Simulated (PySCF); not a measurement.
Nuclear quadrupole coupling in `C#CC(=C)NC(=O)[SiH3]`

C₅H₇NOSi.
Structure used (GFN2-xTB), in Å, numbered top down from 1:
```xyz
15
C5H7NOSi angstrom
C      0.8935    3.2863   -0.3379
C      0.3082    2.3105    0.0437
C     -0.3627    1.1313    0.4699
C     -1.3511    1.1776    1.3650
N      0.1266   -0.0346   -0.1448
C     -0.2846   -1.3219    0.0294
O     -1.1779   -1.6482    0.7887
Si     0.6157   -2.6659   -1.0074
H      1.3887    4.1554   -0.6546
H     -1.8586    0.2887    1.6875
H     -1.6561    2.1210    1.7813
H      0.8781    0.1224   -0.8012
H      1.7177   -2.0145   -1.7280
H      1.1117   -3.6790   -0.0843
H     -0.3538   -3.2211   -1.9461
```

Field gradients from the PBE0/pcSseg-1 density (PySCF, non-relativistic), principal values in atomic units, ordered |Vxx| ≤ |Vyy| ≤ |Vzz|:

```json
{"atom": "N5", "Vxx": "0.3189", "Vyy": "0.5031", "Vzz": "-0.8220"}
{"atom": "O7", "Vxx": "0.7342", "Vyy": "0.9462", "Vzz": "-1.6804"}
```

Problem. Find the asymmetry η = (Vxx − Vyy)/Vzz and the couplings χ = eQV/h (234.96 MHz × Q in barn × V in au), with Q(14N) = 0.02044 b, Q(17O) = −0.0256 b.

Solution. 
```json
{"atom": "N5", "environment": "nitrogen bound to a carbonyl carbon", "nucleus": "14N", "η": "0.22", "χzz (MHz)": "-3.948", "χxx (MHz)": "1.531", "χyy (MHz)": "2.416"}
{"atom": "O7", "environment": "carbonyl oxygen", "nucleus": "17O", "η": "0.13", "χzz (MHz)": "10.11", "χxx (MHz)": "-4.42", "χyy (MHz)": "-5.69"}
```

The tensor is traceless: Vxx + Vyy + Vzz = 0.

Problem. What is Vzz at N5 in SI units (1 au = 9.71736 × 10²¹ V/m²)?

Solution. -0.8220 au = -7.988 × 10²¹ V/m².

Problem. And the gradient at the other heavy atoms, for which no coupling is worked out here?

Solution. 
```tsv
atom	environment	Vzz (au)	η
C1	terminal alkyne carbon	-0.293	0.24
C2	alkyne carbon	-0.276	0.05
C3	vinylic carbon bearing nitrogen	-0.263	0.38
C4	terminal =CH2 carbon	0.303	0.28
C6	carbonyl carbon	0.403	0.78
Si8	SiH3 silicon	0.259	0.33
```

Were the hydrogens deuterons (Q(2H) = 0.00286 b), χzz would run from 105 kHz (H13) to 265 kHz (H9).

Isolated species at its GFN2-xTB geometry (one conformer only). GFN2-xTB bond lengths can be off by several hundredths of an ångström, more for odd bonds, and the gradients follow them. A larger basis could move these couplings by a tenth or more.

Time and hardware: the PBE0/pcSseg-1 NMR shielding run behind this (15 atoms in its input) took 49 s (wall time) on one thread of Arm Neoverse N1, with a peak memory of 0.82 GiB. The host was shared with other jobs, which can slow a run.
